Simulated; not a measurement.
Start from `[SiH3]CBS` and change one atom or group to get `CCBS`.

PBE0-D4/def2-TZVP geometries, multiplicity 1. Each molecule was computed in one conformer, which needn't be the lowest.

```csv
property,`[SiH3]CBS`
LUMO energy (PBE/def2-TZVPP) / eV,-1.88
size of the dipole moment (PBE/def2-TZVPP) / D,1.37
LUMO energy (B3LYP/def2-TZVPP) / eV,-1.14
LUMO energy (PBE0/def2-TZVPP) / eV,-0.96
HOMO energy (PBE0/def2-TZVPP) / eV,-8.00
zero-point energy (PBE0-D4/def2-TZVP) / kJ/mol,196.7
```

Q: What does the change do to each property? (Best estimate.)

A: the program gave:
```json
{"property": "LUMO energy (PBE/def2-TZVPP) / eV", "`CCBS`": "-1.77", "shift": "0.11"}
{"property": "size of the dipole moment (PBE/def2-TZVPP) / D", "`CCBS`": "1.30", "shift": "-0.07"}
{"property": "LUMO energy (B3LYP/def2-TZVPP) / eV", "`CCBS`": "-1.01", "shift": "0.13"}
{"property": "LUMO energy (PBE0/def2-TZVPP) / eV", "`CCBS`": "-0.81", "shift": "0.15"}
{"property": "HOMO energy (PBE0/def2-TZVPP) / eV", "`CCBS`": "-8.09", "shift": "-0.09"}
{"property": "zero-point energy (PBE0-D4/def2-TZVP) / kJ/mol", "`CCBS`": "230.9", "shift": "34.2"}
```

With PBE0 the HOMO falls by 0.09 eV and the LUMO rises by 0.15 eV, so the gap widens by about 0.24 eV. PBE moves the HOMO by -0.08 eV and ωB97M-V by -0.13 eV. Dipoles are sizes alone; their direction can turn.

B3LYP here is the variant with VWN-RPA as its local correlation; programs differ in this.

Positive LUMOs are unbound, so they and the gaps depend on the basis.

Wall-clock times of runs on species here (11 atoms): PBE0-D4/def2-TZVPP single point (2 runs), 4.3 to 4.9 s each; B97M-V/def2-TZVPP single point (2 runs), 11 to 15 s each; wB97M-V/def2-TZVPP single point (2 runs), 13 to 19 s each; PBE0-D4/def2-TZVP relaxation (2 runs), 34 to 56 s each; PBE0-D4/def2-TZVP vibrational analysis (2 runs), 3.5 to 4.3 min each. They ran on 2 threads of Arm Neoverse V1 (where recorded). Some hosts were shared, so the times are rough. The program was a development build.
